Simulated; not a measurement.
# Ligand exchange: GeH3(NH2) + C2H7NO → GeH2(NH2)2 + C2H6O

Species: GeH3(NH2), singlet; C2H7NO (ethanolamine) `NCCO`, singlet; GeH2(NH2)2, singlet; C2H6O (ethanol) `CCO`, singlet. The partners trade H for NH2: Ge–H and C–NH2 bonds give way to Ge–NH2 and C–H.

Shapes, held fixed at every level: PBE0-D4/def2-TZVP. Flexible molecules stand in one conformer, not always the lowest. Programs: an electronic-structure code. The zero-point and thermal change to 298 K, harmonic and unscaled (PBE0-D4/def2-TZVP), is +2.2 kJ/mol.

| level | kind | ΔH(298 K) (kJ/mol) | less CCSD(T)/def2-TZVPP |
| --- | --- | --- | --- |
| PBE-D4/def2-TZVPP | GGA | -77.2 | +6.0 |
| r2SCAN-D4/def2-TZVPP | meta-GGA | -82.8 | +0.4 |
| BHLYP-D4/def2-TZVPP | global hybrid | -82.0 | +1.2 |
| PBE0-D4/def2-TZVPP | global hybrid | -78.0 | +5.2 |
| wB97X-V/def2-TZVPP | range-separated hybrid | -78.4 | +4.8 |
| CCSD/def2-SVP | coupled cluster or CI | -66.5 | +16.7 |
| CCSD/def2-TZVPP | coupled cluster or CI | -83.0 | +0.2 |
| CCSD(T)/def2-TZVPP | coupled cluster or CI | -83.2 | 0.0 |

The highest level, CCSD(T)/def2-TZVPP, gives ΔH(298 K) = -83.2 kJ/mol; the levels span -83.2 to -66.5. The column of differences is taken from that level and isn't an error. No measured value is set beside it here. Relativity is left out for Ge unless named. Correlated rows may include outer-core shells of Ge, which these sets cover unevenly.

Timing: 32 timed runs behind this (inputs of 7 to 11 atoms) needed 1.1 s to 4.9 min of wall time each (median 3.7 s), on 2 threads (processor not recorded), plus one NVIDIA H100 GPU for one of the runs. Some GPUs were shared, so the times are rough. The program was a development build.
